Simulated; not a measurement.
Reactions of F$_{2}$Mg, SMILES `[F][Mg][F]`.

Isolated molecules relaxed with PBE0-D4/def2-TZVP; ΔE leaves out vibrations. CBS: MP2 limit from def2 TZ/QZ plus the TZ coupled-cluster correction, frozen cores. This one scheme is used for every species. DFT in def2-TZVPP. B3LYP here is the variant with VWN-RPA as its local correlation; programs differ in this. Elements past krypton have def2 core potentials. For In, Mg, Na, Sn outer-core shells are correlated without core-valence functions, which leaves a few kJ/mol of doubt a bond. One conformer a species, not always the lowest.

| reaction | CCSD(T)/CBS(def2) (kJ/mol) |
| --- | --- |
| `[F][Mg][F]` + `CS[SiH](F)Cl` → `C[S][Mg][F]` + `F[SiH](F)Cl` | -22 |
| `[F][Mg][F]` + `C[O][SnH2][OH]` → `C[O][Mg][F]` + `[OH][SnH2][F]` | ? |
| `[F][Mg][F]` + H₂O → `[F][MgH]` + `OF` | ? |
| `[F][Mg][F]` + `[Na][SH]` → `[F][Mg][SH]` + `[F][Na]` | 42 |
| `[F][Mg][F]` + HCl → `[F][Mg][Cl]` + H–F | -23 |
| `[F][Mg][F]` + H₂S → `[F][Mg][SH]` + H–F | 43 |
| `[F][Mg][F]` + NH₃ → `[NH2][Mg][F]` + H–F | 118 |
| `[F][Mg][F]` + `[OH][In]([SH])[O][SiH3]` → `[F][Mg][O][SiH3]` + `[OH][In]([F])[SH]` | 12 |
| `[F][Mg][F]` + `[NH2][Al]([OH])[F]` → `[NH2][Mg][F]` + `[OH][Al]([F])[F]` | 29 |
| `[F][Mg][F]` + H₂ → `[F][MgH]` + H–F | ? |

Problem. Fill in the missing values. (Estimate.)

Solution. The calculation gave: `[F][Mg][F]` + `C[O][SnH2][OH]` → `C[O][Mg][F]` + `[OH][SnH2][F]`: +16.7 kJ/mol; `[F][Mg][F]` + H₂O → `[F][MgH]` + `OF`: +604.3 kJ/mol; `[F][Mg][F]` + H₂ → `[F][MgH]` + H–F: +152.9 kJ/mol.

Largest T1 diagnostic: 0.016, for `[OH][In]([F])[SH]`.

Wall-clock times of runs on species here (2 to 10 atoms): PBE0-D4/def2-TZVPP single point (25 runs), 0.05 to 3.9 s each; PBE0-D4/def2-TZVP vibrational analysis (23 runs), 0.15 s to 2.7 min each. They ran on 2 to 4 threads of various AMD EPYC, Arm Neoverse and Intel Xeon processors (where recorded). Some hosts were shared with other jobs. The program was a development build.
